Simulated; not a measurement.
Starting geometry of a relaxation: Ga2Br4, start arrangement: two monomers face to face.

```xyz
6

Ga     0.0000     0.0000    -1.7200
Ga     0.0000     0.0000     1.7200
Br     2.4200     0.0000    -1.7200
Br    -2.4200     0.0000    -1.7200
Br     0.0000     2.4200     1.7200
Br     0.0000    -2.4200     1.7200
```
Charge 0, spin multiplicity 1.

Question: Describe the outcome of relaxing it with PBE0/def2-SVP, restricted.

Answer: After 10 energy evaluations the energy has fallen by 82.4 kcal/mol and the atoms rearrange to a network that is three-dimensional, 5 bonds (4 Br with 1 neighbour, 2 Ga with 3 neighbours), SMILES [Br][Ga]([Br])[Ga]([Br])[Br]. Against the start: Newly counted as bonds: Ga1–Ga2 (3.44 → 2.45 Å). The end point (D2d): very flat minimum (lowest mode 8 cm⁻¹; its symmetry is not resolved).

Final geometry:
```xyz
6

Ga     0.0000     0.0000    -1.2263
Ga     0.0000     0.0000     1.2263
Br     1.9441     0.0000    -2.4301
Br    -1.9441     0.0000    -2.4301
Br     0.0000     1.9441     2.4301
Br     0.0000    -1.9441     2.4301
```

Bonds are judged by distance (1.2 times the sum of covalent radii, 1.32 for bridging hydrogen, 1.5 where pieces are held stiffly; atoms across a flat four-ring of two O, N, S or halogen bridges, and doubly bridged s-block atoms, are not joined).
